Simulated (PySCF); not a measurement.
C₇H₆F (doublet state).
Atom-mapped SMILES: `[CH:1]#[C:2][C:3]1[CH:4]=[CH:5][CH2:6][C@H:7]1[F:8]` (hydrogens: H9 on C1; H10 on C4; H11 on C5; H12, H13 on C6; H14 on C7)

Structure used (GFN2-xTB), in Å, numbered top down from 1:
```xyz
14
C7H6F angstrom
C      3.129   -0.642   -0.444
C      1.970   -0.318   -0.319
C      0.645    0.028   -0.166
C     -0.018    1.138   -0.710
C     -1.330    1.150   -0.351
C     -1.667   -0.030    0.501
C     -0.334   -0.782    0.647
F     -0.447   -2.079    0.168
H      4.135   -0.916   -0.560
H      0.470    1.870   -1.329
H     -2.060    1.885   -0.632
H     -2.402   -0.677    0.014
H     -2.081    0.268    1.467
H     -0.012   -0.896    1.691
```

Method used: UKS B3LYP, pcH-1 on C F H, non-relativistic, mean-field spin-orbit, GIAO (PySCF). Isolated species at its GFN2-xTB geometry, gas phase. Couplings are sensitive to structure, and on GFN2-xTB geometries they can be far from those on DFT ones. No stability test was run, so a lower SCF solution isn't excluded. ⟨S²⟩ is 0.780 where a pure state has 0.75.

(1) Where do the isotropic ENDOR lines of C3, C2, C5, C4, C1, F8, H13, H12, H14 and H11 fall at 3352.6 mT, to first order?

(2) Which pairs are centred on the nuclear Larmor frequency, and which on half the coupling?

(3) At what field would the lower line of C3 fall to zero frequency?

Results:

(1) ν± = |νn ± a/2|, one line for each electron-spin manifold; νn = |g_N| × 7.62259 MHz/T × B.

```
nuclei  isotope     g_N  νn (MHz)  a_iso (MHz)  lower line (MHz)  upper line (MHz)
    C3      13C  1.4048     35.90        52.01              9.89             61.91
    C2      13C  1.4048     35.90       -48.46             11.67             60.13
    C5      13C  1.4048     35.90        43.37             14.22             57.59
    C4      13C  1.4048     35.90       -40.59             15.60             56.20
    C1      13C  1.4048     35.90        30.60             20.60             51.20
    F8      19F  5.2577    134.36       144.38             62.17            206.56
   H13       1H  5.5857    142.75        40.15            122.67            162.82
   H12       1H  5.5857    142.75        39.87            122.81            162.68
   H14       1H  5.5857    142.75        39.26            123.11            162.38
   H11       1H  5.5857    142.75       -33.56            125.97            159.52
```

The rows for 13C, of low natural abundance, apply to labelled samples.

(2) Centred on νn, since |a| < 2νn: C3, C2, C5, C4, C1, F8, H13, H12, H14 and H11. No pair has |a| > 2νn.

(3) Where νn = |a|/2, that is B = 26.01 MHz/(1.4048 × 7.62259 MHz/T) = 2430 mT, as far as first order holds there.

Couplings of abundant isotopes left out: H9 (-28.8 MHz) and H10 (9.6 MHz).

The Mulliken spin populations are largest on C3 (+0.54), C5 (+0.51), C1 (+0.38) and C4 (-0.21). Three atoms exceed +0.15. The angles at C3 add up to 360.0°, so it is planar.

Timing: the PySCF run behind this (14 atoms in its input) took 63 s of wall time on one thread of Arm Neoverse V1, with a peak memory of 1 GiB. The host was shared with other jobs.
